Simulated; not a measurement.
Program: an electronic-structure code. Geometries: PBE0-D4/def2-TZVP. ΔE: electronic, gas phase. CBS: MP2 limit from def2 TZ/QZ plus the TZ coupled-cluster correction, frozen cores. Functionals use def2-TZVPP. B3LYP here is the variant with VWN-RPA as its local correlation; programs differ in this. Each species was taken in one conformer, which may not be the lowest.

Reaction (redistribution): `C[SiH](F)[SiH2]Cl` + `CC[Si](F)(F)F` → `F[Si](F)(F)[SiH2]Cl` + `CC[SiH](C)F`

| level | ΔE (kJ/mol) |
| --- | --- |
| B3LYP-D4 | 16.2 |
| SCS-MP2/def2-TZVPP | 16.8 |

Question: What does CCSD(T)/CBS give? (Estimate.)

Answer: Computed: +17.5 kJ/mol. The listed levels differ from it by -1.3, -0.7 kJ/mol.

Question: What do rigid-rotor, harmonic-oscillator terms from PBE0-D4/def2-TZVP frequencies (298.15 K, 1 bar) make of the CCSD(T)/CBS value? (Estimate.)

Answer: Computed: ΔZPE = -0.4 kJ/mol, ΔH = +17.2 kJ/mol, ΔS = 1 J/(mol·K), ΔG = +16.9 kJ/mol. Modes under 50 cm⁻¹ make the entropy rough.

Largest T1 diagnostic among the species: 0.012.

From BLYP to BHLYP (50 % exact exchange), in def2-TZVPP and without D4, ΔE moves by +3.1 kJ/mol. Leaving LDA and LC-ωPBE aside and taking each functional with its dispersion term where it has one, the values, not all of them listed here, spread over 5.6 kJ/mol, from BLYP-D4 to r2SCAN0-D4.

CCSD(T)/CBS has its own doubt, a few kJ/mol and more with outer-core shells, so smaller differences from it don't rank the levels.

Wall-clock times of runs on species here (8 to 14 atoms): BLYP-D4/def2-TZVPP single point (4 runs), 0.9 to 2.2 s each; PBE0-D4/def2-TZVPP single point (4 runs), 1.3 to 3.6 s each; PBE0-D4/def2-TZVP relaxation (4 runs), 8 to 30 s each; CCSD(T)/def2-TZVPP single point (4 runs), 75 s to 3.8 min each. They ran on 4 threads of various AMD EPYC and Intel Xeon processors (where recorded). Some hosts were shared, so the times are rough. The program was a development build.
